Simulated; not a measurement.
Problem. Ionisation ladder of actinium, from Ac LXVII to Ac LXXXVIII. Each ion is in the ground configuration listed by NIST, and IE = E(next ion) - E(this ion). Calculated with a radial shooting solver on a logarithmic mesh with Libxc functionals: Dirac Kohn-Sham, PBE, spin-unpolarised, spherical densities, point nucleus; open shells are shared between the two j in proportion to 2j + 1.

| species | configuration | IE, Delta-SCF (eV) | -e(HOMO) (eV) | HOMO | <r> HOMO (bohr) |
|---|---|---|---|---|---|
| Ac LXVII | [Ar] 3d5 | 7681.0 | 7523.5 | 3d5/2 | 0.137 |
| Ac LXVIII | [Ar] 3d4 | 7854.0 | 7694.7 | 3d5/2 | 0.136 |
| Ac LXIX | [Ar] 3d3 | 8028.4 | 7867.3 | 3d5/2 | 0.135 |
| Ac LXX | [Ar] 3d2 | ? | 8041.2 | 3d5/2 | 0.134 |
| Ac LXXI | [Ar] 3d1 | ? | 8216.4 | 3d5/2 | 0.134 |
| Ac LXXII | [Ar] | 9283.3 | 8912.5 | 3p3/2 | 0.151 |
| Ac LXXIII | [Ne] 3s2 3p5 | 9443.3 | 9069.5 | 3p3/2 | 0.150 |
| Ac LXXIV | [Ne] 3s2 3p4 | 9603.6 | 9226.9 | 3p3/2 | 0.149 |
| Ac LXXV | [Ne] 3s2 3p3 | 9764.3 | 9384.7 | 3p3/2 | 0.149 |
| Ac LXXVI | [Ne] 3s2 3p2 | 9924.9 | 9542.5 | 3p3/2 | 0.148 |
| Ac LXXVII | [Ne] 3s2 3p1 | ? | 9700.2 | 3p3/2 | 0.148 |
| Ac LXXVIII | [Ne] 3s2 | 11076.8 | 10998.1 | 3s1/2 | 0.143 |
| Ac LXXIX | [Ne] 3s1 | ? | 11155.5 | 3s1/2 | 0.142 |
| Ac LXXX | [Ne] | 24668 | 23328 | 2p3/2 | 0.0570 |
| Ac LXXXI | [He] 2s2 2p5 | 25107 | 23752 | 2p3/2 | 0.0567 |
| Ac LXXXII | [He] 2s2 2p4 | 25547 | 24179 | 2p3/2 | 0.0564 |
| Ac LXXXIII | [He] 2s2 2p3 | 25989 | 24607 | 2p3/2 | 0.0561 |
| Ac LXXXIV | [He] 2s2 2p2 | 26431 | 25036 | 2p3/2 | 0.0558 |
| Ac LXXXV | [He] 2s2 2p1 | 26873 | 25464 | 2p3/2 | 0.0555 |
| Ac LXXXVI | [He] 2s2 | 29997 | 29801 | 2s1/2 | 0.0572 |
| Ac LXXXVII | [He] 2s1 | 30380 | 30191 | 2s1/2 | 0.0570 |
| Ac LXXXVIII | [He] | 120760 | 119940 | 1s1/2 | 0.0142 |

Estimate the withheld Delta-SCF values.

Solution. Ac LXX: 8204.0 eV (NIST 8310); Ac LXXI: 8380.9 eV (NIST 8480); Ac LXXVII: 10085.2 eV (NIST 10660); Ac LXXIX: 11234.6 eV (NIST 11200).

Beside tabulated values, note that spin-unpolarised runs miss the spin-polarisation part of the exchange energy of open shells.

Time and hardware: 23 timed runs behind this needed 0.03 to 0.11 s of wall time each (median 0.07 s), on one thread (processor not recorded).
